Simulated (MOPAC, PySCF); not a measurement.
Interaction energy of BCl3 ··· F2 (SMILES ClB(Cl)Cl and FF). Monomers: optimised at B3LYP-D3(BJ) (def2-TZVP), held rigid. Orientation: a higher rigid-body minimum at GFN2-xTB. R is the distance of the centres of mass, along which the second monomer moves.

Geometry at R = 5.10 Å (first 4 atoms: monomer A):
```
6

Cl    -1.4146    -1.0219     0.0166
B      0.0000     0.0000    -0.0003
Cl    -0.1776     1.7362     0.0038
Cl     1.5922    -0.7143    -0.0201
F      3.6641    -3.5222    -0.1005
F      4.4162    -2.6624     0.7028
``` The table gives interaction energies.

| R / Å | A | B | C |
|---|---|---|---|
| 4.54 | -11.49 | 2.72 | 10.25 |
| 4.68 | -10.66 | 0.25 | 5.36 |
| 4.86 | -8.11 | -1.12 | 2.49 |
| 5.10 | -4.56 | -1.36 | 1.02 |
| 5.30 | -2.40 | -1.02 | 0.50 |
| 5.49 | -1.13 | -0.64 | 0.24 |
| 5.79 | -0.25 | -0.22 | 0.06 |
| 6.07 | -0.05 | -0.07 | 0.00 |
| 6.59 | -0.01 | -0.01 | -0.02 |
| 7.31 | -0.01 | -0.01 | -0.01 |
| 8.28 | -0.01 | 0.00 | 0.00 |
| 9.62 | -0.01 | 0.00 | 0.00 |

Energies in kJ/mol.

**Question.** Which curve belongs to which method? The methods are AM1, restricted, heats of formation in MOPAC; restricted B3LYP/3-21G, no counterpoise correction run with PySCF 2.14.0; restricted BP86/6-31G*, spherical d, no counterpoise correction run with PySCF.

**Answer.** A is RKS-B3LYP/3-21G; B is RKS-BP86/6-31G*; C is AM1.
